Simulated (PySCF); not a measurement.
Bonds (- single, = double, # triple, : aromatic): C1=C2 1.323 Å, C2-O3 1.341 Å, O3-Si4 1.636 Å, C2-O5 1.350 Å, O5-Si6 1.614 Å, Si6-F7 1.594 Å, Si6-F8 1.587 Å. C1 carries H9, H10; Si4 carries H11, H12, H13; Si6 carries H14. H9 is cis to O3; H10 is trans to O3.

How the numbers were obtained: PBE0/pcSseg-1 with gauge-including orbitals, coordinates at the GFN2-xTB level, in PySCF (non-relativistic Hamiltonian, one conformer, in vacuum, rapidly exchanging positions averaged).

Referencing at the same level of theory: $^{13}$C (186.93 ppm) and $^{1}$H (31.72 ppm) and $^{29}$Si (349.16 ppm) against TMS; $^{17}$O (336.08 ppm) vs H2O; CFCl3 for $^{19}$F (170.95 ppm).

| atoms | nucleus | count | δ (ppm) |
| --- | --- | --- | --- |
| O5 | $^{17}$O | 1 | 160.9 |
| C2 | $^{13}$C | 1 | 163.2 |
| Si4 | $^{29}$Si | 1 | -39.5 |
| F7/F8 | $^{19}$F | 2 | ? |
| H10 | $^{1}$H | 1 | 3.97 |
| H14 | $^{1}$H | 1 | 4.63 |
| O3 | $^{17}$O | 1 | ? |
| H9 | $^{1}$H | 1 | 3.36 |
| C1 | $^{13}$C | 1 | 69.1 |
| Si6 | $^{29}$Si | 1 | ? |
| H11/H12/H13 | $^{1}$H | 3 | 4.93 |

Complete the table.

## Answers


- O3: 113.1 ppm, oxygen bonded to C, Si
- Si6: -63.7 ppm, silicon bonded to 2 F, O, H
- F7/F8: -151.2 ppm, fluorine bonded to Si

Shifts are as computed. Against solution values, carbons near 30 ppm lie about +3 ppm off and those near 130 ppm about +5 ppm. Of 1309 compounds with measured shifts, 239 miss one by over three times the rms of a fit or turn the order of signals round; such compounds aren't used in these exercises. Unscaled 19F shifts against computed CFCl3 carry errors that often reach 10 to 50 ppm. Experimental scales use liquid or dissolved standards, which lie at an offset from isolated H2O (liquid H2O: subtract about 36 ppm).

Time and hardware: the PBE0/pcSseg-1 NMR shielding run behind this (14 atoms in its input) took 60 s (wall time) on one thread of Arm Neoverse N1, with a peak memory of 0.81 GiB. The host was shared with other jobs, which can slow a run.
